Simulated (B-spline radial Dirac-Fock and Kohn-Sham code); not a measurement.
# Ac⁴⁰⁺: eigenvalues, ΔSCF and the reference

System: Ac⁴⁰⁺ in the configuration [Kr] 4d10 4f3.

The density-functional columns are spherical, spin-unpolarised Dirac-Kohn-Sham results without Breit or QED terms: −ε is minus the orbital energy of the initial state and ΔSCF the difference of two total energies. The reference in the last column comes from Dirac-Fock energy differences between relaxed states, corrected for Breit and QED terms. All numbers are from a radial atomic solver, in eV; a selection of levels is shown. For the 1s level of heavy atoms much of the gap between ΔSCF and the reference is the Breit and QED part, -655.9 eV here; for other levels the error of the functional can be larger.

```tsv
level	LDA −ε	LDA ΔSCF	Dirac-Fock
K	108322.2	109078.1	108428.5
L1	21318.8	21483.9	21526.3
L2	20616.4	20824.4	20756.2
L3	17370.1	17540.1	17544.6
M1	6529.4	6594.7	6657.2
M2	6209.2	6278.5	6313.3
M3	5459.8	5522.2	5563.4
M4	4942.6	5014.5	5021.7
M5	4787.7	4857.2	4869.2
N1	2698.4	2733.1	2766.0
N2	2555.3	2590.3	2610.6
N3	2333.3	2365.8	2388.6
N4	2104.5	2137.9	2139.6
N5	2060.1	2092.8	2095.8
N6,7	1770.1	1805.4	1802.6
```

Values without a named source are computed, but for edge energies of neutral atoms, which are taken from tables.
